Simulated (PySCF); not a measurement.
Match each property card to its molecule.

Structures:
1. `O=C([O-])C1C=C1`
2. `F[C](F)([GeH3])F`
3. `FC/C=C\N=C\OC(F)F`
4. `ClB(Cl)C[O+](C)[AlH3-]`
5. `N#[C][Ga]` [singlet]

Card P (geometry PBE0-D3(BJ)/def2-SVP):
* Rotational constants A, B, C: 8.593, 2.969, 2.542 GHz
* Isotropic shieldings of nuclei other than C and H, by class (GIAO B97-2/pcSseg-2): -1 (2 O) ppm
* Largest of the computed one-bond spin–spin couplings (means over like bonds) (B3LYP/pcJ-1): 13C–1H +229.7 (×2), 13C–1H +169.0, 13C–13C +70.7, 13C–13C +59.9, 17O–13C +29.1 (×2), 13C–13C +10.3 (×2) Hz
* 13C chemical shifts (computed TMS as zero) by class (GIAO B97-2/pcSseg-2): 178.1 (1 C), 121.2 (2 C), 25.4 (1 C) ppm

Card Q (geometry PBE0-D3(BJ)/def2-SVP):
* Rotational constants A, B, C: 2.157, 0.749, 0.695 GHz
* Static isotropic polarisability (CAM-B3LYP/def2-SVPD): 100.7 au
* HOMO energy (CAM-B3LYP/def2-SVPD): -8.75 eV
* Isotropic shieldings of nuclei other than C and H, by class (GIAO CAM-B3LYP/pcSseg-1): 32 (1 B), 338 (1 O), 394 (1 Al), 675 (2 Cl) ppm
* Lowest singlet excitation (TDDFT CAM-B3LYP/def2-SVPD): 5.59 eV (222 nm, f = 0.000)

Card R (geometry PBE0-D3(BJ)/def2-SVP):
* Rotational constants A, B, C: 2.532, 0.534, 0.471 GHz
* Static isotropic polarisability (CAM-B3LYP/def2-SVPD): 81.7 au
* Lowest singlet excitation (TDDFT CAM-B3LYP/def2-SVPD): 5.45 eV (227 nm, f = 0.000)
* Dipole moment (CAM-B3LYP/def2-SVPD): 2.58 D
* Point group: C1

Card S (geometry PBE0-D3(BJ)/def2-SVP):
- Rotational constant B (linear): 3.445 GHz
- Static isotropic polarisability (PBE0/def2-SVPD): 48.2 au
- Lowest singlet excitation (TDDFT PBE0/def2-SVPD): 4.08 eV (304 nm, f = 0.154 summed over 2 states within 0.01 eV)
- Isotropic shieldings of nuclei other than C and H, by class (GIAO PBE0/pcSseg-1): -44 (1 N), 1642 (1 Ga) ppm
- Dipole moment (PBE0/def2-SVPD): 4.10 D
- Vertical ionisation energy (ΔSCF PBE0/def2-SVPD): 9.99 eV

Card T (geometry PBE0-D3(BJ)/def2-SVP):
* Rotational constants A, B, C: 5.327, 1.917, 1.917 GHz
* Static isotropic polarisability (CAM-B3LYP/def2-SVPD): 47.2 au
* Isotropic shieldings of nuclei other than C and H, by class (GIAO B3LYP/pcSseg-1 (pcSseg-2 on Ge)): 233 (3 F), 1535 (1 Ge) ppm
* Dipole moment (CAM-B3LYP/def2-SVPD): 2.30 D
* Lowest singlet excitation (TDDFT CAM-B3LYP/def2-SVPD): 8.72 eV (142 nm, f = 0.005)
* 13C chemical shifts (computed TMS as zero) by class (GIAO B3LYP/pcSseg-1 (pcSseg-2 on Ge)): 139.3 (1 C) ppm

Each SMILES stands for a single optimised conformer of the isolated species, non-relativistic unless stated. Electronic properties by PySCF. NMR classes are plain means over equivalent atoms (diastereotopic ones count apart unless rotation or inversion swaps them), as if these changed places fast.

Which card belongs to which structure?

P = 1, Q = 4, R = 3, S = 5, T = 2. What ties each card to its structure:
- 1 (card P), [C4H3O2]-, monoisotopic mass 83.0 u, 6 heavy atoms: 4 C in 3 classes; the least shielded carbon (178.1 ppm) is a carboxylate carbon; an asymmetric top with C = 2.542 GHz.
- 2 (card T), CH3F3Ge, monoisotopic mass 145.9 u, 5 heavy atoms: 1 C in 1 class; a prolate symmetric top with C = 1.917 GHz; polarisability 47.2 au for 68 electrons; dipole 2.30 D. NMR values of atoms bound to Ge lack the spin–orbit term that these neighbours bring.
- 3 (card R), C5H6F3NO, monoisotopic mass 153.0 u, 10 heavy atoms: an asymmetric top with C = 0.471 GHz, the lowest such constant on the cards; polarisability 81.7 au for 78 electrons; dipole 2.58 D.
- 4 (card Q), C2H8AlBCl2O, monoisotopic mass 156.0 u, 7 heavy atoms: an asymmetric top with C = 0.695 GHz; polarisability 100.7 au for 80 electrons.
- 5 (card S), CGaN, monoisotopic mass 94.9 u, 3 heavy atoms: a linear rotor with B = 3.445 GHz, the highest such constant on the cards; polarisability 48.2 au for 44 electrons; dipole 4.10 D.

Time and hardware: 14 timed runs behind this (inputs of 3 to 16 atoms) took 6.7 s to 4.4 min of wall time each (median 39 s), on one thread of AMD EPYC or AMD EPYC 7R43 (where recorded). Among them: PBE0/pcSseg-1 NMR shielding (3 atoms), 6.7 s; TDDFT PBE0/def2-SVPD (3 atoms), 15 s; B3LYP/pcSseg-1 Ge:pcSseg-2 NMR shielding (8 atoms), 30 s; B3LYP/pcJ-1 indirect spin-spin coupling (9 atoms), 32 s; TDDFT CAM-B3LYP/def2-SVPD (3 runs, 8 to 16 atoms), 77 s to 4.4 min each; PBE0-D3(BJ)/def2-SVP geometry optimisation (5 runs, 3 to 16 atoms), 7.7 s to 3.5 min each. Each time covers all that its run computed. Some hosts were shared with other jobs, which can slow a run.
